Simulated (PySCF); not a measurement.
FK (SMILES [F][K]), singlet, geometry from GFN2-xTB (such geometries of metal compounds can be far from the true shape).

PySCF was given this input:
```python
from pyscf import gto, scf, dft

mol = gto.M(
    atom='''
K    -0.00000000   -0.00000000   -0.64992819
F     0.00000000    0.00000000    1.37207062
''',
    basis='def2-svp',
    verbose=4,
)

mf = dft.RKS(mol)
mf.xc = 'bhandhlyp'
mf.kernel()
mf.analyze()
```

What does this run give for the nuclear repulsion energy, total energy, dipole moment, number of basis functions, HOMO energy, HOMO-LUMO gap?


| Property | Result |
|---|---|
| nuclear repulsion energy | 44.7524 Eh |
| total energy | -699.6091 Eh |
| dipole moment | 7.49 D |
| number of basis functions | 38 |
| HOMO energy | -7.81 eV |
| HOMO-LUMO gap | 7.10 eV |
